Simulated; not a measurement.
Coulomb parameter of the 5d shell of neutral osmium in the model configuration [Xe] 4f14 5d7 6s1, as a second difference U = [E(n + 0.5) + E(n - 0.5) - 2 E(n)] / (0.5)^2 with all orbitals relaxed. "Bare": the charge of the atom changes with n. "Screened": the 6s shell takes up the change at fixed total charge, which measures U(5d,5d) + U(6s,6s) - 2 U(5d,6s). Calculated with a radial shooting solver on a logarithmic mesh with Libxc functionals: scalar-relativistic Kohn-Sham, PBEsol, spin-unpolarised, spherical densities, finite nucleus; Fermi nuclear charge, rms radius 5.4126 fm. Estimate both.

Answer. U(bare) = 8.384 eV, U(screened by 6s) = 0.757 eV, against the Slater integral F0(5d,5d) = 13.158 eV with frozen orbitals. The step up makes a negative ion, whose loosely bound charge lowers the bare value.

Time and hardware: 5 timed runs behind this needed 0.2 to 0.22 s of wall time each (median 0.2 s), on one thread (processor not recorded).
